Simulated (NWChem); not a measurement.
|  | SMILES | formula | geometry optimised at |
|---|---|---|---|
| A | ClC(Cl)Br | CHBrCl2 | PBE0/def2-SVP |
| B | ClC(Cl)(Br)Br | CBr2Cl2 | PBE0/def2-SVP |
| C | C[Si](C)(Cl)C | C3H9ClSi | PBE0/def2-SVP |
| D | FCBr | CH2BrF | PBE0/def2-SVP |

Question: Rank by dipole moment, lowest first, as NWChem gives it at BLYP/def2-TZVPD.

Answer: B (0.04 D), A (0.95 D), D (1.65 D), C (2.22 D)
